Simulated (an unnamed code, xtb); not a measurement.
# Relative energy of two isomers of C4H6BN

Structure I: `Bc1ccc[nH]1`, a singlet. Structure II: `Bn1cccc1`, a singlet. Both are isolated molecules in the gas phase, relaxed with B3LYP/def2-SVP; the shapes shown needn't be the lowest conformers.

I (Å):

| atom | x (Å) | y (Å) | z (Å) |
| --- | --- | --- | --- |
| C | -0.2761 | -1.0035 | -0.4677 |
| C | 0.6951 | -0.0029 | -0.6792 |
| C | 0.1701 | 0.9668 | -1.5513 |
| C | -1.1264 | 0.5557 | -1.8728 |
| B | -0.2390 | -2.2593 | 0.3693 |
| N | -1.3759 | -0.6053 | -1.2282 |
| H | 0.7505 | -2.5370 | 1.0008 |
| H | -1.2004 | -2.9948 | 0.4121 |
| H | 1.6857 | -0.0065 | -0.2263 |
| H | 0.6588 | 1.8679 | -1.9172 |
| H | -1.8695 | 1.0240 | -2.5168 |
| H | -2.2410 | -1.1297 | -1.2794 |

II (Å):

```xyz
12

C     0.6140    0.0207   -0.5583
C     0.1510    0.9783   -1.4151
C    -1.1262    0.5272   -1.9144
C    -1.3828   -0.6846   -1.3389
B    -0.2063   -2.2047    0.2879
N    -0.3186   -1.0233   -0.4921
H     0.7737   -2.3538    0.9696
H    -1.0952   -3.0139    0.2390
H     1.5296   -0.0316    0.0261
H     0.6560    1.9084   -1.6708
H    -1.7695    1.0517   -2.6190
H    -2.2293   -1.3592   -1.4433
```

Estimate which is lower in electronic energy at CCSD(T)/def2-SVP + ΔMP2/def2-TZVPP, and by roughly how much.

The CCSD(T)/def2-SVP + ΔMP2/def2-TZVPP calculation puts structure II lower, by 14.2 kcal/mol.

Level by level:

```tsv
level	geometry	E(II) − E(I) (kcal/mol)	departure from the last row (kcal/mol)	job, with rough time for the two
GFN2-xTB	GFN2-xTB	−19.0	−4.8	optimisation
HF/STO-3G	GFN2-xTB	−23.0	−8.8	single point, 0.32 s
r2SCAN-D4/def2-SVP	GFN2-xTB	−10.3	+3.9	single point, 2.5 s
B3LYP/def2-SVP	B3LYP/def2-SVP	−11.9	+2.3	optimisation, 16 s
HF/def2-SVP	B3LYP/def2-SVP	−15.6	−1.4	part of the CCSD(T) run
MP2/def2-SVP	B3LYP/def2-SVP	−12.9	+1.3	part of the CCSD(T) run
CCSD(T)/def2-SVP	B3LYP/def2-SVP	−14.6	−0.4	single point
CCSD(T)/def2-SVP + ΔMP2/def2-TZVPP	B3LYP/def2-SVP	−14.2		single point, 24 s
```

As drawn, II has 1 B–N, 1 C–H in place of 1 C–B, 1 N–H.

The levels shown agree on the order. The largest departure from CCSD(T)/def2-SVP + ΔMP2/def2-TZVPP is that of HF/STO-3G, 8.8 kcal/mol. The last row adds to CCSD(T) the change of the MP2 difference between the two basis sets, here +0.4 kcal/mol.

With thermal terms from frequencies at re-optimised GFN2-xTB minima (ideal gas, soft modes damped towards free rotors, one conformer each, 298.15 K, 1 atm): on the last row, ΔE + ΔZPE = −13.9, ΔH = −14.1, ΔG = −13.4 kcal/mol.

The correlated steps freeze 6 core orbitals. Programs: unnamed code, xtb 6.7.1; the last row on 2 threads of Intel(R) Xeon(R) 6975P-C (Granite Rapids) on a shared host.
